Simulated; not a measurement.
Species: Ge3+. Configuration: [Ar] 3d10 4s1.

Calculated with a radial shooting solver on a logarithmic mesh with Libxc functionals: scalar-relativistic Kohn-Sham, LDA (Slater exchange, Perdew-Wang correlation), spin-unpolarised, spherical densities, point nucleus.

Energy parts (eV):
| part | energy |
|---|---|
| total | -56973.775 |
| kinetic | 57986.150 |
| electron-nucleus | -136413.764 |
| Hartree | 23512.544 |
| exchange-correlation | -2058.705 |

Orbitals (lengths in bohr, moments of r in powers of bohr):
orbital  occ.  eigenvalue (eV)   <1/r>       <r^4>     <r^2>      <r>
1s          2        -10975.96   32.33  0.00002286  0.002981  0.04706
2s          2        -1403.644   7.094    0.004722   0.05221   0.2104
2p          6        -1232.316   6.963    0.003453   0.04143   0.1839
3s          2        -201.9030   2.282      0.3284    0.4511   0.6252
3p          6        -149.5309   2.131      0.4219    0.4930   0.6471
3d         10         -63.4823   1.795       1.040    0.6673   0.7251
4s          1         -40.8968  0.7163       22.16     3.823    1.838
4p          0         -30.4175  0.6117       40.78     5.142    2.127
5s          0         -16.0464  0.3326       463.0     18.12    4.019

The highest occupied level is 4s at -40.897 eV. The density falls to 0.001 e/bohr^3 at r = 3.03 bohr. Summed over all electrons, <r^2> = 14.71 bohr^2, which gives a Langevin (diamagnetic) susceptibility term of -11.7 x 10^-6 cm^3/mol. For comparison, the ionisation energy in NIST's Atomic Spectra Database is 45.716 eV (measured). In exact Kohn-Sham theory the highest level is minus the ionisation energy, but local and semilocal functionals leave it too shallow, through self-interaction and a potential that decays too fast; potentials with the right tail come closer.

Beside tabulated values, note that spin-unpolarised runs miss the spin-polarisation part of the exchange energy of open shells.

Cost: the calculation behind this needed 0.14 s of wall time on one thread (processor not recorded).
